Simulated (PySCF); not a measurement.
## What settings do to a single point of [Ta(BH4)4]−

The sound run of [Ta(BH4)4]− (triplet) uses PySCF 2.14.0, UKS r2SCAN, Ta def2-SVP with ECP60, B def2-SVP, H def2-SVP; non-relativistic Hamiltonian with scalar-relativistic core potentials where named; density fitting; no spin-orbit coupling, grid (50, 194), threshold 1e-8 Eh and 55 cycles, at the relaxed geometry:

```xyz
21

Ta    0.0000    0.0000    0.0104
B     1.5387    1.5387    1.1884
H     1.9233    1.9233    2.2855
H     0.6793    0.6793    1.6415
H     2.4246    0.9797    0.5459
H     0.9797    2.4246    0.5459
B    -1.5387   -1.5387    1.1884
H    -1.9233   -1.9233    2.2855
H    -0.6793   -0.6793    1.6415
H    -2.4246   -0.9797    0.5459
H    -0.9797   -2.4246    0.5459
B     1.3449   -1.3449   -1.2885
H     2.1448   -2.1448   -1.7307
H     1.4162   -1.4162   -0.0088
H     0.1577   -1.5804   -1.5922
H     1.5804   -0.1577   -1.5922
B    -1.3449    1.3449   -1.2885
H    -2.1448    2.1448   -1.7307
H    -1.4162    1.4162   -0.0088
H    -0.1577    1.5804   -1.5922
H    -1.5804    0.1577   -1.5922
```

There Ta1 has a Mulliken charge of 0.53 e and the dipole about the centre of mass is 1.40 D. Each run below changes one thing and starts from free metal ions and neutral atoms unless it says otherwise; with 55 cycles, smearing, a level shift and second-order steps follow where DIIS fails, and their cycles count. Energy shifts count from the sound run.

```csv
change,outcome,cycles,energy shift (eV),largest force component (eV/Å),charge on Ta1 (e),dipole about the centre of mass (D)
"charge changed by -3, spin kept, limit 72 cycles",refused,–,–,–,–,–
start from a density of up to 30 smeared cycles (not counted),converged,9,0.0000,0.01,0.53,1.40
"grid (10, 14)",converged,22,-6.26,10.48,-0.13,0.57
all coordinates × 1.05,converged,16,0.81,1.01,0.56,1.35
```

Task: How does the run with this change end: threshold 1e-05?

Result: outcome converged, cycles 9, energy shift (eV) 0.0001, largest force component (eV/Å) 0.03, charge on Ta1 (e) 0.53, dipole about the centre of mass (D) 1.40.

Unsound on purpose, so not properties of the compound: grid (10, 14).

Started from ions, an open shell can land on another state than the sound run's, and that then enters the shifts.

Forces carry noise of the integration grid, about 0.01 to 0.03 eV/Å.

No frequency check is given that shows the relaxed geometry to be a minimum. Open shells may have lower solutions than the one found.

Time and hardware: 6 of the runs behind this (PySCF; inputs of 21 atoms) took 7.4 s to 5.6 min of wall time each (median 22 s), on 4 threads of Arm Neoverse V2. The hosts were shared with other jobs.
